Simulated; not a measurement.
Q: Charge is removed step by step from the 5s level of Sb+, starting from [Kr] 4d10 5s2 5p2. Level of theory: scalar-relativistic Kohn-Sham, BLYP, spin-unpolarised, spherical densities, finite nucleus; Fermi nuclear charge, rms radius 4.6802 fm (a radial shooting solver on a logarithmic mesh with Libxc functionals). At the starting occupation the eigenvalue is -20.556 eV. Estimate the energy to remove one whole electron from this level, the eigenvalue at the end, and how far E(n) bends from a straight line.

A: Delta-SCF 25.318 eV; final eigenvalue -30.222 eV; the deviation from the straight line is -1.209 eV at 0.5 electron removed, the largest on the grid computed. Slater's transition state (half an electron removed) gives 25.290 eV. Integrating minus the eigenvalue over the occupation (Janak's theorem) gives 25.323 eV. In this scalar-relativistic scheme the density is built from large components alone, so the theorem holds only approximately. The mean slope of the eigenvalue, de/dn, is 9.67 eV per electron.

Time and hardware: 9 timed runs behind this took 0.11 s of wall time each, on one thread (processor not recorded).
